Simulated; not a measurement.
Question: Isoelectronic series with 24 electrons, all held in the configuration [Ar] 3d5 4s1, which need not be the ground one along the series. All-electron calculation, Dirac Kohn-Sham, LDA (Slater exchange, Perdew-Wang correlation), spin-unpolarised, spherical densities, finite nucleus; open shells fill j = l - 1/2 first; Fermi nuclear charge, rms radius of each element as measured or else 0.836 A^(1/3) + 0.57 fm. Program: a radial shooting solver on a logarithmic mesh with Libxc functionals. Total energies (hartree) and orbital eigenvalues (hartree):

ion    E (hartree)      3d5/2      3d3/2
Cr     -1048.49942   -0.11286   -0.11572
Ge8+   -2069.56409   -7.70655   -7.73715
Zr16+  -3465.16384  -22.96657  -23.08522
Ba32+   -7435.3249  -75.01689  -75.72327
Gd40+  -10052.3593  -111.7298  -113.0959
Hf48+  -13131.1048  -155.5712  -157.9802
Hg56+  -16714.6419  -206.5589  -210.5244
Ra64+  -20860.8437  -264.7167  -270.9070
Cm72+  -25651.1305  -330.0712  -339.3337
Rf80+  -31200.4677  -402.6494  -416.0390
Cn88+  -37681.1234  -482.4742  -501.2814

Estimate the row of Cd24+.

Answer: E (hartree) -5247.69675; 3d5/2 -45.42517; 3d3/2 -45.74549.

Timing: 12 timed runs behind this needed 0.07 to 0.09 s of wall time each (median 0.08 s), on one thread (processor not recorded).
